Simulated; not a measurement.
`O[SiH2][Si](O)(Cl)Cl` + `O[SiH2]C[Si](O)(F)F` → `O[SiH2]C[Si](O)(Cl)Cl` + `O[SiH2][Si](O)(F)F`  (redistribution)

Isolated molecules relaxed with PBE0-D4/def2-TZVP; ΔE leaves out vibrations. CBS: MP2 limit from def2 TZ/QZ plus the TZ coupled-cluster correction, frozen cores. Functionals use def2-TZVPP. B3LYP here is the variant with VWN-RPA as its local correlation; programs differ in this. One conformer a species, not always the lowest.

```csv
level,ΔE (kJ/mol),difference from CCSD(T)/CBS
PBE-D4,9.6,0.4
r2SCAN-D4,11.1,1.9
PBE0-D4,10.1,0.9
B3LYP-D4,9.8,0.6
ωB97X-V,8.0,-1.2
ωB97M-V,9.2,0.0
B2PLYP,9.7,0.5
PBE,10.2,1.0
r2SCAN,11.3,2.1
PBE0,10.7,1.5
B3LYP,10.8,1.6
HF/def2-TZVPP,11.8,2.6
MP2/def2-TZVPP,8.1,-1.1
SCS-MP2/def2-TZVPP,8.3,-0.9
CCSD/def2-TZVPP,9.5,0.3
CCSD(T)/def2-TZVPP,9.1,-0.1
HF/def2-QZVPP,11.6,2.4
MP2/def2-QZVPP,8.1,-1.1
SCS-MP2/def2-QZVPP,8.3,-0.9
HF/CBS(def2),11.6,2.4
MP2/CBS(def2),8.2,-1.0
CCSD/CBS(def2),9.6,0.4
CCSD(T)/CBS,9.2,0
```

Largest T1 diagnostic among the species: 0.012.

CCSD(T)/CBS has its own doubt, a few kJ/mol and more with outer-core shells, so smaller differences from it don't rank the levels.

Wall-clock times of runs on species here: PBE0-D4/def2-TZVP relaxation (4 runs), 24 to 61 s each. They ran on 2 to 4 threads of AMD EPYC 7R13 or Arm Neoverse V2, plus one NVIDIA H100 GPU for 3 of the runs. Shared hosts and GPUs; development build.
